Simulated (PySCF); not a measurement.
## Radial density of Rf⁶⁷⁺ (rutherfordium, charge +67)

UHF, [Kr] 4d1, 2D determinant. Calculation: PySCF 2.14, in an uncontracted even-tempered set (17 s from 11 bohr⁻², ratio 2.5; 14 p from 15 bohr⁻², ratio 2.5; 8 d from 15 bohr⁻², ratio 2.5; 4 f from 60 bohr⁻², ratio 2.7; 3 g from 90 bohr⁻², ratio 2.7); scalar relativity by spin-free X2C-1e.

```tsv
r (bohr)	4πr²ρ (e/bohr)	4πr²(ρα − ρβ)
0.00965	149.8	0.0020
0.0162	139.6	0.0264
0.0273	198.6	0.2296
0.0459	183.3	1.2019
0.0772	166.7	2.2510
0.130	149.5	0.0068
0.218	61.13	4.5771
0.367	16.62	1.8381
0.618	0.08500	0.0157
```

Densities and radii are taken from the X2C orbitals without a picture-change correction, which distorts them close to the nucleus.

Spin-orbit coupling, absent here, splits the open shell strongly.
